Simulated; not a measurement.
Reactions of CH$_{7}$NSi, SMILES `NC[SiH3]`.

Isolated molecules relaxed with PBE0-D4/def2-TZVP; ΔE leaves out vibrations. CCSD(T)/CBS is the MP2 limit (def2-TZVPP, def2-QZVPP) plus CCSD(T) − MP2 in def2-TZVPP, frozen cores. DFT in def2-TZVPP. For Ge outer-core shells are correlated without core-valence functions, which leaves a few kJ/mol of doubt a bond. Scalar relativity is left out up to krypton. Each species was taken in one conformer, which may not be the lowest.

```json
{"reaction": "`NC[SiH3]` + `S[SiH2]Cl` → `[SiH3]S[SiH2]Cl` + CH₃NH₂", "B2PLYP (kcal/mol)": "-17.7", "ωB97X-V (kcal/mol)": "-17.8", "PBE0-D4 (kcal/mol)": "-18.8", "CCSD(T)/CBS(def2) (kcal/mol)": "-18.6"}
{"reaction": "`NC[SiH3]` + `CC(C)=N` → `CC(C)=N[SiH3]` + CH₃NH₂", "B2PLYP (kcal/mol)": "-10.3", "ωB97X-V (kcal/mol)": "-9.6", "PBE0-D4 (kcal/mol)": "-9.4", "CCSD(T)/CBS(def2) (kcal/mol)": "-9.8"}
{"reaction": "`NC[SiH3]` + `[NH2][Al]([F])[F]` → `[F][Al]([F])[SiH3]` + `NCN`", "B2PLYP (kcal/mol)": "29.4", "ωB97X-V (kcal/mol)": "27.5", "PBE0-D4 (kcal/mol)": "25.5", "CCSD(T)/CBS(def2) (kcal/mol)": "29.5"}
{"reaction": "`NC[SiH3]` + `[OH][GeH]([F])[SH]` → `[OH][GeH]([F])[S][SiH3]` + CH₃NH₂", "B2PLYP (kcal/mol)": "-17.5", "ωB97X-V (kcal/mol)": "-17.8", "PBE0-D4 (kcal/mol)": "-18.3", "CCSD(T)/CBS(def2) (kcal/mol)": "-18.5"}
```

Largest T1 diagnostic: 0.014, for `[F][Al]([F])[SiH3]`.

Wall times of runs on species here (6 to 14 atoms): PBE0-D4/def2-TZVPP single point (11 runs), 1.1 to 7 s each; PBE0-D4/def2-TZVP vibrational analysis (8 runs), 25 s to 4.8 min each. They ran on 2 to 4 threads of various Arm Neoverse and Intel Xeon processors (where recorded). Some hosts were shared, so the times are rough. The program was a development build.
